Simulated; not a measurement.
The numbers below are computed, except where a source is named.
Species: the erbium ion Er3+. Configuration: [Xe] 4f11.

Code: a radial shooting solver on a logarithmic mesh with Libxc functionals. Model: scalar-relativistic Kohn-Sham, LDA (Slater exchange, Perdew-Wang correlation), spin-unpolarised, spherical densities, finite nucleus; Fermi nuclear charge, rms radius 5.2516 fm.

Energy parts (eV):
part                      energy
total                 -355792.02
kinetic                385571.52
electron-nucleus      -871203.89
Hartree                137140.88
exchange-correlation    -7300.53

Orbitals (lengths in bohr, moments of r in powers of bohr; r(max) is where P^2 peaks):
orbital,occ.,eigenvalue (eV),r(max),<r^2>
1s,2,-57343.43,0.01287,0.0005687
2s,2,-9662.945,0.07330,0.008847
2p,6,-8555.399,0.05957,0.007191
3s,2,-2191.041,0.2074,0.05816
3p,6,-1854.008,0.2040,0.05851
3d,10,-1430.781,0.1663,0.04878
4s,2,-458.5782,0.4739,0.2915
4p,6,-347.5259,0.4952,0.3303
4d,10,-198.6030,0.5112,0.3937
5s,2,-82.2670,1.101,1.695
5p,6,-55.6462,1.252,2.322
4f,11,-35.7947,0.5047,0.7639
5d,0,-25.2023,1.712,4.907
6s,0,-23.6524,2.690,9.537

The highest occupied level is 4f at -35.795 eV. The electron density at the nucleus is 9.159e+05 e/bohr^3 (large components only). For comparison, the ionisation energy in NIST's Atomic Spectra Database is 42.42 eV (semi-empirical). In exact Kohn-Sham theory the highest level is minus the ionisation energy, but local and semilocal functionals leave it too shallow, through self-interaction and a potential that decays too fast; potentials with the right tail come closer.

Beside tabulated values, note that spin-unpolarised runs miss the spin-polarisation part of the exchange energy of open shells.

The calculation behind this took 0.14 s of wall time on one thread (processor not recorded).
